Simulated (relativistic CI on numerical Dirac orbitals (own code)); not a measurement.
# Mt III: what numerical and physical settings do to a radial Dirac CI calculation

Reference input:

```
atom Mt  Z=109  charge=2  electrons=107
nucleus A=277  rms_radius_fm=6.0196
hamiltonian dirac-coulomb  breit=on  qed=on  c_scale=1
orbitals kli  potential=per-configuration
slater_scale 1
correlation none
mixing on
grid step=0.0125 r_max=131.3
scf mixing=0.4 start=green max_iterations=150 tolerance=2e-08 node_fill=0.05
configurations
  [Rn] 5f14 6d5 7s2
  [Rn] 5f14 6d6 7s
  [Rn] 5f14 6d7
  [Rn] 5f14 6d6 7p
  [Rn] 5f14 6d6 8s
end
```

Computed lowest total energy -43801.94194 Ha, first excitation 501.9 cm⁻¹, 64 SCF steps. Runs with settings changed; * marks those that are bad on purpose (the QED terms keep the true α when c is scaled):

| Changed | Outcome | Lowest level | ΔE (Ha) | First excitation (cm⁻¹) | SCF steps | Message |
| --- | --- | --- | --- | --- | --- | --- |
| iteration limit 30, QED terms off, grid step 0.008 | converged | 6d⁵7s² ⁴P5/2 | -51.4 | 784.3 | 65 |  |
| speed of light × 10, Slater scale 0.6, node fill of the KLI weights 0.2 | converged | 6d⁷ ⁴F9/2 | 5400 | 117.2 | 60 |  |
| Breit term off | converged | 6d⁵7s² ⁴P5/2 | -71.5 | 803.0 | 64 |  |
| grid step 0.04 | converged | 6d⁵7s² ⁴P5/2 | 0.0012 | 501.8 | 63 |  |
| SCF mixing 1.8 * | converged | 6d⁵7s² ⁴P5/2 | 2.23e-08 | 501.9 | 108 |  |
| SCF tolerance 0.01 * | converged | 6d⁶7s ⁶D9/2 | 0.00396 | 1234.7 | 34 |  |

With so few configurations and no correlation, terms lie too far apart (by 10 to 50 % near neutrality), their order can be wrong, and levels of other configurations are missing.
